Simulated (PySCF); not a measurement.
A species of formula C4H14GaN has this rotational fingerprint, computed with PBE0-D3(BJ)/def2-SVP geometry optimisation, gas phase in PySCF 2.14.0:

| Quantity | Value |
| --- | --- |
| Rotational constants | A = 2715, B = 1645, C = 1334 MHz |
| Dipole components | \|μa\| = 4.62 D, \|μb\| = 1.37 D, \|μc\| = 0.03 D |
| Inertial defect | -114.39 u·Å² |
| κ | -0.55 |

Task: Which candidate fits, each taken in the one conformer that was computed?
A. `[CH3:1][CH2:2][CH2:3][N@H+:4]([CH3:5])[GaH3-:6]` with C1–C2–C3–N4 180°, C2–C3–N4–C5 -171°
B. `[CH3:1][CH2:2][N+:3]([CH3:4])([CH3:5])[GaH3-:6]` with C1–C2–N3–C4 177°
C. `[H][Ga]([H])([H])<-[NH2]C(C)(C)C` (Ga(NH2tBu)H3)
D. Ga(NH2Me)Me3, `C[NH2]->[Ga]([CH3])([CH3])[CH3]`

Result: B. It is CC[N+](C)(C)[GaH3-], an asymmetric top, point group C1. The candidates at the same level (rigid rotor, commonest isotopes):

```csv
SMILES,A (MHz),B (MHz),C (MHz),μa (D),μb (D),μc (D),Δ (u·Å²),point group,rotor
CC[N+](C)(C)[GaH3-],2715,1645,1334,4.62,1.37,0.03,-114.39,C1,asymmetric top
[H][Ga]([H])([H])<-[NH2]C(C)(C)C,4203,1028,1027,5.25,0.05,1.45,-119.45,near Cs,–
CCC[N@H+](C)[GaH3-],3043,1172,899.5,3.60,3.37,0.83,-35.29,C1,asymmetric top
C[NH2]->[Ga]([CH3])([CH3])[CH3],2515,1650,1638,4.03,0.39,2.07,-198.64,near Cs,–
```

`[H][Ga]([H])([H])<-[NH2]C(C)(C)C` has A 55 % too high; `C[NH2]->[Ga]([CH3])([CH3])[CH3]` has C 23 % too high; `CCC[N@H+](C)[GaH3-]` has C 33 % too low. No structure here is proved a minimum.

Time and hardware: 4 timed runs behind this (PBE0-D3(BJ)/def2-SVP geometry optimisation; inputs of 20 atoms) needed 1.7 to 5.9 min of wall time each, on one thread of various Arm Neoverse and Intel Xeon processors (where recorded). Some hosts were shared with other jobs.
